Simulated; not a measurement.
Problem. Calculated with a radial shooting solver on a logarithmic mesh with Libxc functionals: scalar-relativistic Kohn-Sham, PBE, spin-unpolarised, spherical densities, finite nucleus; Fermi nuclear charge, rms radius of each element as measured or else 0.836 A^(1/3) + 0.57 fm. Response by self-consistent Sternheimer equations with the Hartree and adiabatic LDA kernel, the relativistic mass of each level held fixed and spin-orbit coupling left out. For heavy and open-shell atoms this level of theory can miss by tens of per cent. Estimate the static dipole polarisabilities of Hs+ ([Rn] 5f14 6d5 7s2) and Ir ([Xe] 4f14 5d7 6s2) and the C6 coefficients of the three pairs.

Solution. alpha = 28.60 and 46.12 bohr^3; C6 = 309.5 (Hs+-Hs+), 387.5 (Hs+-Ir), 503.4 (Ir-Ir) hartree bohr^6.

Cost: of two timed runs behind this, the shorter took 0.81 s of wall time and the longer 1.2 s, on one thread (processor not recorded).
